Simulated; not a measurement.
CH3BO, SMILES `B[C]O` (charge 0, multiplicity 1).

Z-matrix (Å, degrees):
```
C
O 1 1.2617
H 2 0.9750 1 112.37
B 1 1.3833 2 174.65 3 179.37
H 4 1.1955 1 117.79 2 91.58
H 4 1.1957 5 124.57 1 -178.01
```
Charge 0, multiplicity 1.

Problem. Give the natural occupations of the active orbitals, the CASSCF energy and the corrected energy for frozen-core fic-MRCISD+Q@CASSCF(6e,6o)/cc-pVTZ // PBE0-D3(BJ)/def2-TZVP run with an electronic-structure code.

Solution. 
```yaml
natural_occupations: 1.98, 1.98, 1.97, 0.03, 0.02, 0.02
CASSCF energy: -139.2030 Ha
corrected_energy: -139.6335 Ha
weight_of_the_reference: 0.896
```
